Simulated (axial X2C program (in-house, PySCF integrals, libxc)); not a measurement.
# Excited states of CnH⁻ by EOM-EE-CCSD

Computed with an axial X2C code built on PySCF integrals: two-component X2C with atomic mean-field Coulomb and Gaunt terms, Gaussian nuclei, basis Cn dyall-acv3z, H dyall-av3z with contracted cores.

R = 1.742 Å (near the PBE0 minimum at charge -1 of the determinant lowest at the starting distance; the state shown can have its own minimum elsewhere).

Hartree–Fock spinors of CnH⁻ (one of each Kramers pair; a window near the gap, which can cut inner shells):

| ω | occupied | ε (eV) | character |
| --- | --- | --- | --- |
| 3/2 | yes | -9.53 | 99% Cn d |
| 1/2 | yes | -8.34 | 42% Cn d, 32% Cn s, 19% H s |
| 1/2 | yes | -6.23 | 71% Cn d, 20% Cn s, 4% H p |
| 3/2 | yes | -6.11 | 96% Cn d |
| 5/2 | yes | -6.08 | 99% Cn d |
| 1/2 | yes | -1.34 | 59% Cn p, 16% H s, 9% Cn s |
| 1/2 | no | 2.08 | 98% Cn p |
| 3/2 | no | 2.12 | 100% Cn p |
| 1/2 | no | 2.12 | 100% Cn p |
| 1/2 | no | 3.72 | 93% H s |
| 1/2 | no | 4.99 | 56% Cn p, 35% Cn s, 6% Cn d |
| 3/2 | no | 5.21 | 97% Cn p, 3% H p |

Vertical excitation energies from the closed-shell determinant state of CnH⁻:

```tsv
Ω	excitation (eV)	cm⁻¹	hole of the leading pair	particle of the leading pair	weight of the pair (for Ω = 0 its time-reversed partner can hold as much again)	singles weight
0⁻	1.558	12567	44% Cn pσ, 17% H sσ, 14% Cn pπ	86% Cn pπ	0.47	0.95
1	1.595	12868	44% Cn pσ, 17% H sσ, 14% Cn pπ	89% Cn pπ	0.90	0.95
0⁺	1.629	13136	44% Cn pσ, 17% H sσ, 14% Cn pπ	78% Cn pπ, 19% Cn pσ	0.47	0.94
2	1.669	13461	45% Cn pσ, 17% H sσ, 14% Cn pπ	100% Cn pπ	0.94	0.94
1	1.676	13520	44% Cn pσ, 17% H sσ, 14% Cn pπ	100% Cn pπ	0.90	0.94
0⁻	1.704	13746	45% Cn pσ, 17% H sσ, 14% Cn pπ	93% Cn pσ	0.47	0.95
1	1.704	13747	45% Cn pσ, 17% H sσ, 14% Cn pπ	93% Cn pσ	0.94	0.95
0⁺	1.757	14175	45% Cn pσ, 17% H sσ, 14% Cn pπ	81% Cn pσ, 18% Cn pπ	0.47	0.94
0⁻	1.975	15929	45% Cn pσ, 17% H sσ, 14% Cn pπ	56% Cn pπ, 27% H sσ	0.47	0.95
1	2.015	16248	45% Cn pσ, 17% H sσ, 14% Cn pπ	42% H sσ, 39% Cn pπ, 8% Cn sσ	0.94	0.95
```

This point took 45 s on 1 thread of Arm Neoverse V2 (shared host).

Reference electrons by ω block (each with its −ω partner): 1/2: 30, 3/2: 17, 5/2: 8, 7/2: 2. 14 electrons of CnH⁻ correlated (inner shells frozen), 88 natural virtual spinors (a truncated set); levels can be off by some tenths of an eV. Roots sought by Ω: (0: 5, 1: 4, 2: 3, 3: 1); rows need 60 % singles weight and stop where some Ω has no more roots. Missing are any skipped roots, higher Ω and states of a further excitation; these come out far too high here and may in truth be low or lowest. T1 of the reference 0.019 (Lee–Taylor). The highest Hartree–Fock level of the anion lies at -1.34 eV; relaxation, partly offset by correlation, puts the detachment threshold some tenths of an eV to over one eV lower in magnitude, and states above it are held by the basis set and are not bound; that holds for every row here. Number of frozen shells: Cn 6 s, 5 p, 3 d, 2 f; H none.
